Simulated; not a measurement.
Question: All-electron atom: Ra IV in [Hg] 6p5. All-electron calculation, scalar-relativistic Kohn-Sham, PW91, spin-polarised, spherical densities, point nucleus; open shells are filled with parallel spins first (spin-orbit coupling, left out, can overturn this in heavy ions). Program: a radial shooting solver on a logarithmic mesh with Libxc functionals. Some entries of the table are withheld. Estimate them.

orbital,occ.,eigenvalue (eV),<r^2> (bohr^2)
1s up,1,-104276.7,0.0002957
1s down,1,-104276.7,0.0002957
2s up,1,-19183.85,0.004446
2s down,1,-19183.83,0.004446
2p up,3,-16160.05,0.003896
2p down,3,-16160.02,0.003896
3s up,1,-4777.223,0.02850
3s down,1,-4777.202,0.02850
3p up,3,-3928.206,0.03012
3p down,3,-3928.184,0.03012
3d up,5,-3142.937,0.02502
3d down,5,-3142.916,0.02502
4s up,1,-1190.664,0.1333
4s down,1,-1190.630,0.1333
4p up,3,-913.0030,0.1543
4p down,3,-912.9670,0.1543
4d up,5,-617.1203,0.1700
4d down,5,-617.0806,0.1700
4f up,7,-297.3266,0.1771
4f down,7,-297.2840,0.1771
5s up,1,-267.1503,0.5975
5s down,1,-267.0585,0.5974
5p up,3,-184.2308,0.7644
5p down,3,-184.1396,0.7639
5d up,5,-93.7095,1.125
5d down,5,-93.5513,1.121
6s up,1,-58.8026,(1)
6s down,1,-58.1259,(2)
6p up,3,-39.4745,(3)
6p down,2,-38.7116,(4)

Answer: 
(1) 6s up <r^2> (bohr^2): 3.019
(2) 6s down <r^2> (bohr^2): 3.009
(3) 6p up <r^2> (bohr^2): 4.438
(4) 6p down <r^2> (bohr^2): 4.458

Cost: the calculation behind this took 0.44 s of wall time on one thread (processor not recorded).
